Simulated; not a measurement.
Reactions of BH₅OSSi, SMILES `OBS[SiH3]`.

Computed with an electronic-structure code on PBE0-D4/def2-TZVP structures; ΔE is electronic, products minus reactants. CCSD(T)/CBS is the MP2 limit (def2-TZVPP, def2-QZVPP) plus CCSD(T) − MP2 in def2-TZVPP, frozen cores. This one scheme is used for every species. Functionals use def2-TZVPP. Open shells (•) are unrestricted, without spin–orbit coupling. Scalar relativity is left out up to krypton. Each species was taken in one conformer, which may not be the lowest.

| reaction | r2SCAN-D4 (kJ/mol) | PBE-D4 (kJ/mol) | ωB97M-V (kJ/mol) |
| --- | --- | --- | --- |
| `OBS[SiH3]` + `OC(F)[SiH3]` → `FC([SiH3])O[SiH3]` + `OBS` | -27 | -16 | -32 |
| `OBS[SiH3]` + CH₃SH → `CSBO` + `[SiH3]S` | -5 | -3 | -6 |
| `OBS[SiH3]` → `[BH]O`• + `[SiH3][S]`• | 430 | 444 | 451 |
| `OBS[SiH3]` + `C[O][Al]([OH])[F]` → `C[O][Al]([F])[O][SiH3]` + `OBS` | -52 | -38 | -56 |
| `OBS[SiH3]` + `FCCl` → `OBC(F)Cl` + `[SiH3]S` | 63 | 65 | 57 |
| `OBS[SiH3]` + SiH₄ → `[SiH3]BS[SiH3]` + H₂O | 136 | 127 | 139 |
| `OBS[SiH3]` + H₂ → `BS[SiH3]` + H₂O | 110 | 108 | 103 |
| `OBS[SiH3]` + CH₄ → `CBS[SiH3]` + H₂O | 125 | 121 | 121 |
| `OBS[SiH3]` + `[OH][Zn][O][SiH3]` → `[SiH3][O][Zn][O][SiH3]` + `OBS` | -50 | -34 | -55 |
| `OBS[SiH3]` + `C=CN[SiH2]Cl` → `C=CN([SiH3])[SiH2]Cl` + `OBS` | 21 | 26 | 12 |

(1) Give the CCSD(T)/CBS values in the same order. (An estimate is asked.)

Largest T1 diagnostic: 0.016, for `[OH][Zn][O][SiH3]`.

Results:

(1) The calculation gave: -31, -5, 450, -56, 61, 128, 97, 115, -55, 12 kJ/mol.

Wall times of runs on species here (2 to 14 atoms): PBE-D4/def2-TZVPP single point (24 runs), 0.1 to 11 s each on 2 to 4 threads, plus one NVIDIA H100 GPU for 3 of the runs; PBE0-D4/def2-TZVP vibrational analysis (21 runs), 0.15 s to 4 min each on 2 to 4 threads, plus one NVIDIA H100 GPU for one of the runs. They ran on various AMD EPYC, Arm Neoverse and Intel Xeon processors (where recorded). Some hosts and some GPUs were shared, so the times are rough. The program was a development build.
